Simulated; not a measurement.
A set of 12 reactions (group exchange), with CCSD(T)/CBS values in kJ/mol:

| reaction | ΔE |
| --- | --- |
| `[Cl][Ga]([Cl])[SeH]` + `CC(F)=C=N` → `CC([SeH])=C=N` + `[F][Ga]([Cl])[Cl]` | -35.3 |
| `F[CH]([SiH3])[SnH3]` + `[CH3][InH2]` → `[SiH3][CH2][InH2]` + `F[CH2][SnH3]` | -22.7 |
| `[SiH3][NH][AlH][SeH]` + `F[SiH](Cl)Cl` → `F[Si]([SiH3])(Cl)Cl` + `[NH2][AlH][SeH]` | 57.0 |
| `O[SiH]1BO1` + `N/C(F)=C/[SiH3]` → `[SiH3][SiH]1BO1` + `N/C(F)=C\O` | 188.9 |
| `NC(=O)[SiH3]` + `F[SiH2]F` → `O=C([SiH3])[SiH](F)F` + NH₃ | 61.6 |
| `O=CB(S)Cl` + `C=C(O)F` → `C=C(F)B(S)Cl` + `O=CO` | -102.6 |
| `[SiH3]CB[AsH2]` + `F[SiH3]` → `F[SiH2]BC[SiH3]` + `[AsH3]` | 46.5 |
| `C/C(O)=C\[SeH]` + `C=CF` → `C=C(F)[SeH]` + `C=C(C)O` | -4.0 |
| `CSBO` + `CC(=N)CF` → `CSB(O)CF` + `CC=N` | -1.5 |
| `C[CH]([AlH2])CCl` + `C[SiH3]` → `[AlH2][CH2][SiH3]` + `CCCCl` | -30.0 |
| `COB(N)S` + `CCCF` → `NB(F)S` + `CCCOC` | -30.1 |
| `CC(C)C(C)O` + `CCC` → `CCCC(C)C(C)C` + H₂O | -33.7 |

Computed with an electronic-structure code on PBE0-D4/def2-TZVP structures; ΔE is electronic, products minus reactants. CCSD(T)/CBS adds triple-zeta CCSD(T) − MP2 to the extrapolated MP2 energy (def2 sets, frozen cores). This one scheme is used for every species. Double bonds are as drawn, so ΔE can hold a change between cis and trans. DFT in def2-TZVPP. B3LYP here is the variant with VWN-RPA as its local correlation; programs differ in this. Elements past krypton have def2 core potentials. For As, Ga, In, Se, Sn outer-core shells are correlated without core-valence functions, which leaves a few kJ/mol of doubt a bond. Scalar relativity is left out up to krypton. Each species was taken in one conformer, which may not be the lowest.

Task: Give the mean, mean absolute and largest difference (level minus CCSD(T)/CBS, kJ/mol) for: PBE-D4, r2SCAN-D4, PBE0-D4, B3LYP-D4, ωB97X-V, ωB97M-V, B2PLYP, PBE, r2SCAN, PBE0, B3LYP, MP2/def2-TZVPP, HF/def2-QZVPP, MP2/def2-QZVPP. (Best estimate.)

Result: Computed: 
```tsv
level	mean	mean absolute	largest
PBE-D4	-2.5	9.2	-31.7
r2SCAN-D4	0.8	5.3	15.4
PBE0-D4	-1.0	6.2	-19.2
B3LYP-D4	0.8	5.1	12.6
ωB97X-V	0.7	4.1	12.0
ωB97M-V	1.6	2.9	9.1
B2PLYP	1.9	3.7	16.4
PBE	-1.6	10.5	-32.2
r2SCAN	1.2	5.7	17.4
PBE0	-0.2	7.6	-19.4
B3LYP	2.2	6.9	26.7
MP2/def2-TZVPP	1.0	6.7	-20.6
HF/def2-QZVPP	6.0	8.6	30.0
MP2/def2-QZVPP	1.1	6.7	-18.7
```

The largest T1 diagnostic in the set is 0.017, for `[SiH3][SiH]1BO1` (customary mark 0.02).

CCSD(T)/CBS is a level of theory with its own doubt, and the functionals carry their triple-zeta basis error, so these figures describe this set and don't rank the functionals.

Wall times of runs on species here (3 to 26 atoms): PBE-D4/def2-TZVPP single point (48 runs), 0.25 to 4.5 s each on 2 to 6 threads, plus one NVIDIA H100 GPU for 2 of the runs; wB97X-V/def2-TZVPP single point (48 runs), 0.5 to 18 s each on 2 to 6 threads, plus one NVIDIA H100 GPU for 2 of the runs; CCSD(T)/def2-QZVPP single point (8 runs), 1.4 s to 8 min each on 2 to 4 threads, plus one NVIDIA H100 GPU for 2 of the runs; PBE0-D4/def2-TZVP vibrational analysis (36 runs), 0.8 s to 6.5 min each on 2 to 4 threads. They ran on various AMD EPYC, Arm Neoverse and Intel Xeon processors (where recorded). Some hosts and some GPUs were shared, so the times are rough. The program was a development build.
